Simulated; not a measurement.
Reactions of `[NH2][GeH]([OH])[CH2]F`.

Computed with an electronic-structure code on PBE0-D4/def2-TZVP structures; ΔE is electronic, products minus reactants. CBS: MP2 limit from def2 TZ/QZ plus the TZ coupled-cluster correction, frozen cores. This one scheme is used for every species. Double bonds are as drawn, so ΔE can hold a change between cis and trans. Functionals use def2-TZVPP. B3LYP here is the variant with VWN-RPA as its local correlation; programs differ in this. For Ge outer-core shells are correlated without core-valence functions, which leaves a few kJ/mol of doubt a bond. Scalar relativity is left out up to krypton. One conformer a species, not always the lowest.

```tsv
reaction	PBE0-D4 (kcal/mol)	PBE-D4 (kcal/mol)	B3LYP-D4 (kcal/mol)	MP2/CBS(def2) (kcal/mol)	CCSD(T)/CBS(def2) (kcal/mol)
`[NH2][GeH]([OH])[CH2]F` + `B[N](C)[GeH3]` → `[CH3][GeH]([NH2])[OH]` + `B[N]([GeH3])CF`	-13.5	-12.6	-12.9	-14.5	-13.8
`[NH2][GeH]([OH])[CH2]F` + `C/C=C/S` → `[NH2][GeH]([OH])[SH]` + `C/C=C/CF`	-23.9	-22.3	-23.1	-23.5	-23.4
`[NH2][GeH]([OH])[CH2]F` + `[OH][GeH2][OH]` → `[OH][GeH]([OH])[CH2]F` + `[NH2][GeH2][OH]`	0.8	0.8	0.8	0.9	0.8
`[NH2][GeH]([OH])[CH2]F` + `FB(F)S` → `[OH][GeH]([SH])[CH2]F` + `NB(F)F`	-23.2	-22.4	-23.4	-22.0	-21.8
`[NH2][GeH]([OH])[CH2]F` + `[AlH2][CH2]Cl` → `[NH2][GeH]([OH])[CH2]Cl` + `F[CH2][AlH2]`	0.4	0.4	0.3	-0.1	0.1
`[NH2][GeH]([OH])[CH2]F` + `OC(F)(F)F` → `FCOC(F)(F)F` + `[NH2][GeH2][OH]`	8.9	9.2	8.7	10.6	9.5
`[NH2][GeH]([OH])[CH2]F` + `CCN` → `CCNCF` + `[NH2][GeH2][OH]`	0.1	0.3	0.3	1.0	1.0
`[NH2][GeH]([OH])[CH2]F` + `O[SiH2][AlH2]` → `[NH2][GeH2][OH]` + `O[SiH]([AlH2])CF`	0.8	0.4	1.2	1.7	1.6
`[NH2][GeH]([OH])[CH2]F` + `B[SiH2]F` → `[NH2][GeH]([OH])[F]` + `B[SiH2]CF`	8.1	7.6	9.1	10.4	10.0
```

Largest T1 diagnostic: 0.013, for `FB(F)S`.

Wall-clock times of runs on species here (5 to 13 atoms): PBE-D4/def2-TZVPP single point (25 runs), 0.8 to 4.7 s each on 2 to 4 threads; PBE0-D4/def2-TZVP vibrational analysis (20 runs), 27 s to 3.1 min each on 2 to 4 threads, plus one NVIDIA H100 GPU for one of the runs. They ran on various AMD EPYC, Arm Neoverse and Intel Xeon processors (where recorded). Some hosts and some GPUs were shared, so the times are rough. The program was a development build.
